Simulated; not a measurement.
Dispersion coefficients C6 (hartree bohr^6) between ground-configuration atoms and ions, from the Casimir-Polder integral (3/pi) of alpha_A(iw) alpha_B(iw). Method: scalar-relativistic Kohn-Sham, LDA (Slater exchange, Perdew-Wang correlation), spin-polarised, spherical densities, finite nucleus; open shells are filled with parallel spins first (spin-orbit coupling, left out, can overturn this in heavy ions); Fermi nuclear charge, rms radius of each element as measured or else 0.836 A^(1/3) + 0.57 fm; computed with a radial shooting solver on a logarithmic mesh with Libxc functionals. Response by self-consistent Sternheimer equations with the Hartree and adiabatic LDA kernel, the relativistic mass of each level held fixed and spin-orbit coupling left out. For heavy and open-shell atoms this level of theory can miss by tens of per cent.

C6      Be+   Au3+   Cf3+   Hf2+     Nd   Si3+
Be+   55.63
Au3+  29.38  35.82
Cf3+  36.26  44.19  54.53
Hf2+  57.16  51.15  63.06  80.64
Nd    412.2  208.5  257.8  410.4   3125
Si3+  23.91  17.61  21.68  30.04  170.5  11.89

Static polarisabilities (bohr^3): Be+ ([He] 2s1) 21.20, Au3+ ([Xe] 4f14 5d8) 6.119, Cf3+ ([Rn] 5f9) 7.644, Hf2+ ([Xe] 4f14 5d2) 15.43, Nd ([Xe] 4f4 6s2) 188.8, Si3+ ([Ne] 3s1) 6.556. The combination rule 2 Ca Cb / ((alpha_b/alpha_a) Ca + (alpha_a/alpha_b) Cb) gives 410.9 for Be+-Nd, against 412.2 from the integral.

Cost: 6 timed runs behind this took 0.28 to 4.1 s of wall time each (median 3.2 s), on one thread (processor not recorded).
